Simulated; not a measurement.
Reaction (redistribution): `B[CH](C)[GeH3]` + `BC(C)Cl` → `B[CH](Cl)[GeH3]` + `BC(C)C`

Gas-phase electronic energies from the program, PBE0-D4/def2-TZVP geometries. CBS: MP2 limit from def2 TZ/QZ plus the TZ coupled-cluster correction, frozen cores. DFT in def2-TZVPP. For Ge outer-core shells are correlated without core-valence functions, which leaves a few kJ/mol of doubt a bond. Scalar relativity is left out up to krypton. Close contacts that the SMILES don't draw, and that count in the energies: Cl···B 2.13 Å in `BC(C)Cl`.

`B[CH](C)[GeH3]`:

Cartesian coordinates in Å:
```
B 0.755 0.585 -1.225
C 0.355 -0.491 -0.229
C 0.993 -0.556 1.149
Ge -1.526 0.256 -0.119
H 0.439 0.491 -2.379
H 1.301 1.586 -0.851
H 0.164 -1.478 -0.659
H 1.119 0.443 1.574
H 1.989 -1.004 1.080
H 0.415 -1.152 1.859
H -2.461 -0.559 -1.022
H -1.604 1.738 -0.532
H -1.940 0.141 1.356
```

`BC(C)Cl`:

Cartesian coordinates in Å:
```
B 0.872 -0.892 0.743
C -0.303 -0.386 -0.145
C -0.673 1.059 -0.273
Cl 1.004 -0.867 -1.382
H 0.907 -2.034 1.088
H 1.659 -0.091 1.153
H -1.125 -1.070 -0.341
H -1.167 1.285 -1.220
H 0.200 1.702 -0.158
H -1.374 1.295 0.535
```

`B[CH](Cl)[GeH3]`:

```xyz
10

B    -0.978    1.079   -0.375
C     0.435    0.549   -0.552
Cl    1.784    1.506    0.109
Ge    0.291   -1.145    0.538
H    -1.850    0.544   -0.997
H    -1.234    1.921    0.431
H     0.715    0.188   -1.542
H     1.733   -1.634    0.706
H    -0.336   -0.835    1.904
H    -0.559   -2.173   -0.222
```

`BC(C)C`:

Cartesian coordinates in Å:
```
B 0.974 -1.226 -0.458
C 0.087 -0.154 0.216
C 0.608 1.279 0.206
C -1.411 -0.229 -0.054
H 0.512 -2.285 -0.779
H 2.157 -1.057 -0.567
H 0.257 -0.558 1.246
H 0.482 1.723 -0.785
H 1.670 1.324 0.455
H 0.063 1.910 0.915
H -1.979 0.385 0.652
H -1.782 -1.254 0.011
H -1.637 0.141 -1.058
```

| level | ΔE (kJ/mol) |
| --- | --- |
| ωB97M-V | 30.2 |
| HF/def2-TZVPP | 4.0 |

**Question.** What does CCSD(T)/CBS give? (Best estimate.)

**Answer.** The calculation gave: +30.1 kJ/mol. The listed levels differ from it by 0.1, -26.1 kJ/mol.

Largest T1 diagnostic among the species: 0.011.

From PBE to PBE0 (25 % exact exchange), in def2-TZVPP and without D4, ΔE moves by −4.7 kJ/mol. In def2-TZVPP, CCSD(T) changes the Hartree–Fock value by +27.4 kJ/mol (the triples alone add +5.8 kJ/mol) and MP2 changes it by +30.8 kJ/mol.

CCSD(T)/CBS has its own doubt, a few kJ/mol and more with outer-core shells, so smaller differences from it don't rank the levels.

Wall times of runs on species here (10 to 13 atoms): PBE0-D4/def2-TZVPP single point (4 runs), 2.7 to 6 s each on 2 to 4 threads; B97M-V/def2-TZVPP single point (2 runs), 13 to 21 s each on 2 threads; wB97M-V/def2-TZVPP single point (4 runs), 10 to 24 s each on 2 to 4 threads; PBE0-D4/def2-TZVP relaxation (4 runs), 41 to 56 s each on 2 to 4 threads; CCSD(T)/def2-TZVPP single point (4 runs), 1.8 to 6.8 min each on 2 to 4 threads; PBE0-D4/def2-TZVP vibrational analysis (2 runs), 4.3 to 5.3 min each on 2 threads. They ran on various Arm Neoverse processors (where recorded). Some hosts were shared, so the times are rough. The program was a development build.
